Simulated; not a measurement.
Compare A (`C=C(Cl)[SiH2]C`) with its isomer B (`C[Si]1(Cl)CC1`).

Gas-phase electronic energies from the program, PBE0-D4/def2-TZVP geometries. CBS: MP2 limit from def2 TZ/QZ plus the TZ coupled-cluster correction, frozen cores. DFT in def2-TZVPP. One conformer a species, not always the lowest.

A:

```xyz
12

C    -1.116    1.869   -0.608
C    -0.276    1.170    0.144
Cl    1.058    1.975    0.931
Si   -0.366   -0.675    0.460
C     1.204   -1.515   -0.091
H    -1.016    2.938   -0.759
H    -1.942    1.363   -1.095
H    -0.585   -0.886    1.916
H    -1.549   -1.176   -0.291
H     1.361   -1.382   -1.163
H     2.064   -1.096    0.436
H     1.162   -2.586    0.121
```

B:

```xyz
12

C     0.216   -1.419    1.217
Si    0.514   -0.244   -0.182
Cl    2.255   -0.687   -1.175
C    -0.032    1.500   -0.172
C    -0.825    0.549   -1.139
H     1.031   -1.374    1.942
H     0.134   -2.445    0.852
H    -0.716   -1.152    1.722
H    -0.592    1.896    0.670
H     0.571    2.259   -0.660
H    -1.865    0.370   -0.880
H    -0.692    0.747   -2.197
```

**Question.** Which isomer does CCSD(T)/CBS put lower? Give the gap. (An estimate is asked.)

**Answer.** The program gave: B, by 27.2 kcal/mol.

**Question.** Give E(B) − E(A) in kcal/mol with MP2/def2-TZVPP, CCSD/def2-TZVPP, CCSD(T)/def2-TZVPP, HF/def2-TZVPP, B2PLYP, PBE-D4, r2SCAN-D4. (Best estimate.)

**Answer.** The program gave: MP2/def2-TZVPP -29.7, CCSD/def2-TZVPP -27.0, CCSD(T)/def2-TZVPP -26.6, HF/def2-TZVPP -23.3, B2PLYP -26.3, PBE-D4 -28.4, r2SCAN-D4 -29.9. None reverses the order clearly.

Largest T1 diagnostic: 0.011.

From PBE to PBE0 (25 % exact exchange), in def2-TZVPP and without D4, E(B) − E(A) moves by −2.3 kcal/mol. In def2-TZVPP, CCSD(T) changes the Hartree–Fock value by −3.2 kcal/mol (the triples alone add +0.4 kcal/mol) and MP2 changes it by −6.4 kcal/mol.

Wall times of runs on species here (12 atoms): PBE-D4/def2-TZVPP single point (2 runs), 2.4 to 3 s each; PBE0-D4/def2-TZVPP single point (2 runs), 3 to 3.9 s each; r2SCAN-D4/def2-TZVPP single point (2 runs), 4.5 to 6 s each; PBE0-D4/def2-TZVP relaxation (2 runs), 18 to 37 s each; CCSD(T)/def2-TZVPP single point (2 runs), 2.6 to 3.4 min each; PBE0-D4/def2-TZVP vibrational analysis, 3.2 min. They ran on 4 threads of Arm Neoverse V2. The hosts were shared, so the times are rough. The program was a development build.
